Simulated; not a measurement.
`[PH2][GaH2]` + `C#C[SiH2]C(=O)O` → `O=[C](O)[GaH2]` + `C#C[SiH2]P`  (redistribution)

Computed with an electronic-structure code on PBE0-D4/def2-TZVP structures; ΔE is electronic, products minus reactants. CBS: MP2 limit from def2 TZ/QZ plus the TZ coupled-cluster correction, frozen cores. DFT in def2-TZVPP. For Ga outer-core shells are correlated without core-valence functions, which leaves a few kJ/mol of doubt a bond. Scalar relativity is left out up to krypton. Each species was taken in one conformer, which may not be the lowest.

```tsv
level	ΔE (kJ/mol)
BLYP-D4	20.3
HF/def2-TZVPP	24.6
```

Problem. What does CCSD(T)/CBS give? (Best estimate.)

Solution. Computed: +21.3 kJ/mol. The listed levels differ from it by -1.0, 3.3 kJ/mol.

Problem. What do rigid-rotor, harmonic-oscillator terms from PBE0-D4/def2-TZVP frequencies (298.15 K, 1 bar) make of the CCSD(T)/CBS value? (Estimate.)

Solution. The program gave: ΔZPE = -0.9 kJ/mol, ΔH = +20.6 kJ/mol, ΔS = 1 J/(mol·K), ΔG = +20.3 kJ/mol. Modes under 50 cm⁻¹ make the entropy rough.

Largest T1 diagnostic among the species: 0.017.

In def2-TZVPP, CCSD(T) changes the Hartree–Fock value by −3.5 kJ/mol (the triples alone add −0.2 kJ/mol) and MP2 changes it by −3.7 kJ/mol. Leaving LDA and LC-ωPBE aside and taking each functional with its dispersion term where it has one, the values, not all of them listed here, spread over 5.6 kJ/mol, from revPBE-D4 to r2SCAN0-D4.

CCSD(T)/CBS has its own doubt, a few kJ/mol and more with outer-core shells, so smaller differences from it don't rank the levels.

Wall-clock times of runs on species here (6 to 10 atoms): revPBE-D4/def2-TZVPP single point (4 runs), 1.8 to 3.6 s each; LC-wPBE/def2-TZVPP single point (4 runs), 2.6 to 3.9 s each; r2SCAN0-D4/def2-TZVPP single point (4 runs), 4.1 to 7.5 s each; PBE0-D4/def2-TZVP vibrational analysis (4 runs), 67 s to 2.9 min each. They ran on 2 to 4 threads of various AMD EPYC, Arm Neoverse and Intel Xeon processors. The hosts were shared, so the times are rough. The program was a development build.
